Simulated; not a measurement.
Someone proposes this structure and relaxes it. S3Si2, start arrangement: linear chain, atoms in the order S-S-Si-S-Si.

```xyz
5

S      0.0000     0.0000    -4.3077
S      0.0000     0.0000    -2.1539
Si     0.0000     0.0000     0.0000
S      0.0000     0.0000     2.1539
Si     0.0000     0.0000     4.3077
```
Charge 0, spin multiplicity 1.

Level of theory: PBE-D3(BJ)/def2-TZVP, restricted.

After 8 energy evaluations the energy has fallen by 133.2 kJ/mol and it ends as a complex of S2Si + SSi (closest contact Si3···S4 3.6 Å). Against the start: No longer counted as bonds: Si3–S4 (2.15 → 3.63 Å). The end point (C∞v): not converged to a minimum (a soft mode at 19i cm⁻¹ is left).

Final geometry:
```xyz
5

S      0.0000     0.0000    -4.5904
S      0.0000     0.0000    -2.6446
Si     0.0000     0.0000    -0.6601
S      0.0000     0.0000     2.9706
Si     0.0000     0.0000     4.9245
```

Another start of this set ends 324.5 kJ/mol lower at this level (planar, 5 bonds (3 S with 2 neighbours, 2 Si with 2 neighbours); C2v). The multiplicity was held at 1; other spin states were not compared, and one may lie lower. Distances between the pieces and their soft modes are only loosely converged. Bonds are judged by distance (1.2 times the sum of covalent radii, 1.32 for bridging hydrogen, 1.5 where pieces are held stiffly; atoms across a flat four-ring of two O, N, S or halogen bridges, and doubly bridged s-block atoms, are not joined).
